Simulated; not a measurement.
Program: an electronic-structure code.

Input:

```yaml
crystal:
  periodic: [false, false, false]
  atoms:
    - { symbol: O, position_ang: [-0.335317, -0.183841, -1.535874] }
    - { symbol: Se, position_ang: [-0.655914, -1.161231, 0.194973] }
    - { symbol: Al, position_ang: [0.489418, 0.431822, 1.606629] }
    - { symbol: H, position_ang: [-1.163405, 0.095443, -1.977326] }
    - { symbol: H, position_ang: [0.202135, -0.698165, -2.17243] }
    - { symbol: H, position_ang: [0.37534, -0.127544, 3.066045] }
    - { symbol: H, position_ang: [1.087743, 1.643527, 0.817992] }
total_charge: 1
basis:
  gaussian: { orbitals: def2-SVP }
hamiltonian:
  xc: b3lyp
  dispersion: d4
neb:
  order_check: false
  images: 5
  f_tol: 0.05
  max_iterations: 8
  final_atoms:
    - { symbol: O, position_ang: [-0.17166284, 0.01234409, -1.41645794] }
    - { symbol: Se, position_ang: [-0.78879976, -1.1363158, 1.71206052] }
    - { symbol: Al, position_ang: [0.34576949, 0.3240966, 0.39509092] }
    - { symbol: H, position_ang: [-0.81126879, -0.64732567, -1.74702796] }
    - { symbol: H, position_ang: [0.18486912, 0.51442397, -2.17460668] }
    - { symbol: H, position_ang: [-0.13373835, -0.55510073, 2.90605327] }
  initial_path: idpp
```

Launched with:

```bash
$ dft run input.yaml --threads 2 --pin off --max-ram 3072MiB --backend cpu --events-out ev --progress --plain --runs-dir out
```

Problem. What happens when this is run?

Solution. The input was rejected before any iteration.

```
Error: invalid value for `neb.final_atoms`: lists 6 atoms but crystal.atoms has 7 — the final endpoint must contain the same atoms in the same order
```

Run time: the B3LYP-D4/def2-SVP path search behind this (7 atoms in its input) lasted 0.02 s of wall time on 2 threads of Intel Xeon Platinum 8375C (Ice Lake). The host was shared, and the program was a development build.
